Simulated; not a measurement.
Values are calculated unless marked as measured or tabulated.
Cm88+, 8 electrons, occupied as [He] 2s2 2p4.

Level of theory: scalar-relativistic Kohn-Sham, r2SCAN, spin-polarised, spherical densities, finite nucleus; open shells are filled with parallel spins first (spin-orbit coupling, left out, can overturn this in heavy ions); meta-GGA in the generalised Kohn-Sham scheme; Fermi nuclear charge, rms radius 5.8153 fm (a radial shooting solver on a logarithmic mesh with Libxc functionals).

Energy parts (hartree):
part                       energy
total                 -17843.6987
kinetic                23184.3365
electron-nucleus      -41643.3140
Hartree                  776.7684
exchange-correlation    -161.4896

Orbitals (lengths in bohr, moments of r in powers of bohr; r(max) is where P^2 peaks):
orbital  occ.  eigenvalue (hartree)       <r^4>    r(max)  <1/r>
1s up       1             -5122.558   1.545e-07  0.007503  132.7
1s down     1             -5120.186   1.542e-07  0.007501  132.8
2s up       1             -1256.273  0.00001889   0.04464  32.03
2s down     1             -1252.778  0.00001898   0.04467  31.98
2p up       3             -1094.805  0.00001721   0.03837  26.12
2p down     1             -1090.681  0.00001734   0.03842  26.09
3s up       0             -519.1754   0.0004962    0.1204  12.89
3s down     0             -517.7511   0.0005006    0.1207  12.85
3p up       0             -472.3199   0.0005472    0.1216  11.20
3p down     0             -470.8412   0.0005531    0.1219  11.17

The highest occupied level is 2p down at -29679 eV. The electron density at the nucleus is 9.312e+06 e/bohr^3 (large components only). The spin density at the nucleus is -954 e/bohr^3 (1s -3264, 2s 2309). Summed over all electrons, <r^2> = 0.01891 bohr^2, which gives a Langevin (diamagnetic) susceptibility term of -0.015 x 10^-6 cm^3/mol.

Run time: the calculation behind this took 0.05 s (wall time) on one thread (processor not recorded).
